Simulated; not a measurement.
Species: Cf4+. Configuration: [Rn] 5f8 (the NIST ground configuration).

Calculated with a radial shooting solver on a logarithmic mesh with Libxc functionals: non-relativistic Kohn-Sham, r2SCAN, spin-polarised, spherical densities, point nucleus; open shells are filled with parallel spins first (spin-orbit coupling, left out, can overturn this in heavy ions); meta-GGA in the generalised Kohn-Sham scheme; relativity is left out, which matters for an element this heavy.

Energy parts (eV):
| part | energy |
|---|---|
| total | -811423.30 |
| kinetic | 811272.92 |
| electron-nucleus | -1920974.13 |
| Hartree | 311401.82 |
| exchange-correlation | -13123.91 |

Orbitals (lengths in bohr, moments of r in powers of bohr; <r^-3> diverges for s and p1/2):
1s up: occ. 1; eigenvalue (eV) -114700.0; <r^4> 2.543e-07; <r^2> 0.0003178; <1/r> 97.43
1s down: occ. 1; eigenvalue (eV) -114700.0; <r^4> 2.543e-07; <r^2> 0.0003178; <1/r> 97.43
2s up: occ. 1; eigenvalue (eV) -20222.30; <r^4> 0.00003938; <r^2> 0.004856; <1/r> 23.18
2s down: occ. 1; eigenvalue (eV) -20222.25; <r^4> 0.00003937; <r^2> 0.004856; <1/r> 23.18
2p up: occ. 3; eigenvalue (eV) -19602.00; <r^-3> 34270; <r^4> 0.00002433; <r^2> 0.003561; <1/r> 23.21
2p down: occ. 3; eigenvalue (eV) -19601.97; <r^-3> 34270; <r^4> 0.00002433; <r^2> 0.003561; <1/r> 23.21
3s up: occ. 1; eigenvalue (eV) -5247.992; <r^4> 0.001240; <r^2> 0.02896; <1/r> 9.189
3s down: occ. 1; eigenvalue (eV) -5246.159; <r^4> 0.001240; <r^2> 0.02895; <1/r> 9.190
3p up: occ. 3; eigenvalue (eV) -4941.041; <r^-3> 7880; <r^4> 0.001070; <r^2> 0.02635; <1/r> 9.149
3p down: occ. 3; eigenvalue (eV) -4939.393; <r^-3> 7882; <r^4> 0.001070; <r^2> 0.02634; <1/r> 9.150
3d up: occ. 5; eigenvalue (eV) -4368.149; <r^-3> 1441; <r^4> 0.0006744; <r^2> 0.01983; <1/r> 9.099
3d down: occ. 5; eigenvalue (eV) -4367.001; <r^-3> 1441; <r^4> 0.0006740; <r^2> 0.01982; <1/r> 9.101
4s up: occ. 1; eigenvalue (eV) -1407.351; <r^4> 0.02273; <r^2> 0.1268; <1/r> 4.223
4s down: occ. 1; eigenvalue (eV) -1407.117; <r^4> 0.02271; <r^2> 0.1268; <1/r> 4.222
4p up: occ. 3; eigenvalue (eV) -1261.711; <r^-3> 2106; <r^4> 0.02309; <r^2> 0.1266; <1/r> 4.145
4p down: occ. 3; eigenvalue (eV) -1261.386; <r^-3> 2105; <r^4> 0.02306; <r^2> 0.1265; <1/r> 4.145
4d up: occ. 5; eigenvalue (eV) -989.8390; <r^-3> 356.6; <r^4> 0.02325; <r^2> 0.1238; <1/r> 3.999
4d down: occ. 5; eigenvalue (eV) -989.2675; <r^-3> 356.3; <r^4> 0.02321; <r^2> 0.1237; <1/r> 3.998
4f up: occ. 7; eigenvalue (eV) -612.0782; <r^-3> 95.01; <r^4> 0.02170; <r^2> 0.1122; <1/r> 3.782
4f down: occ. 7; eigenvalue (eV) -610.8663; <r^-3> 94.94; <r^4> 0.02162; <r^2> 0.1121; <1/r> 3.782
5s up: occ. 1; eigenvalue (eV) -347.3262; <r^4> 0.3765; <r^2> 0.5203; <1/r> 1.988
5s down: occ. 1; eigenvalue (eV) -342.0847; <r^4> 0.3723; <r^2> 0.5171; <1/r> 1.997
5p up: occ. 3; eigenvalue (eV) -288.3173; <r^-3> 522.1; <r^4> 0.4447; <r^2> 0.5607; <1/r> 1.901
5p down: occ. 3; eigenvalue (eV) -282.8415; <r^-3> 528.5; <r^4> 0.4402; <r^2> 0.5573; <1/r> 1.910
5d up: occ. 5; eigenvalue (eV) -183.7427; <r^-3> 75.91; <r^4> 0.6756; <r^2> 0.6745; <1/r> 1.710
5d down: occ. 5; eigenvalue (eV) -177.8958; <r^-3> 76.83; <r^4> 0.6753; <r^2> 0.6723; <1/r> 1.717
6s up: occ. 1; eigenvalue (eV) -81.4093; <r^4> 8.298; <r^2> 2.431; <1/r> 0.8736
6s down: occ. 1; eigenvalue (eV) -78.5864; <r^4> 9.038; <r^2> 2.534; <1/r> 0.8497
6p up: occ. 3; eigenvalue (eV) -63.5600; <r^-3> 93.36; <r^4> 12.17; <r^2> 2.921; <1/r> 0.7919
6p down: occ. 3; eigenvalue (eV) -61.4096; <r^-3> 85.73; <r^4> 13.27; <r^2> 3.049; <1/r> 0.7691
5f up: occ. 7; eigenvalue (eV) -60.1817; <r^-3> 12.40; <r^4> 2.483; <r^2> 1.181; <1/r> 1.297
5f down: occ. 1; eigenvalue (eV) -54.5812; <r^-3> 12.18; <r^4> 2.827; <r^2> 1.238; <1/r> 1.281

The highest occupied level is 5f down at -54.581 eV. Spin moment in Bohr magnetons: 6. Summed over all electrons, <r^2> = 47.77 bohr^2, which gives a Langevin (diamagnetic) susceptibility term of -37.8 x 10^-6 cm^3/mol. The density falls to 0.001 e/bohr^3 at r = 3.28 bohr. Virial ratio -V/T = 2.00019. The spin density at the nucleus is 0.760 e/bohr^3 (1s 0.002, 2s -0.433, 3s -2.116, 4s 1.260, 5s -6.599, 6s 8.647). The electron density at the nucleus is 6.807e+05 e/bohr^3.

Timing: the calculation behind this took 0.32 s of wall time on one thread (processor not recorded).
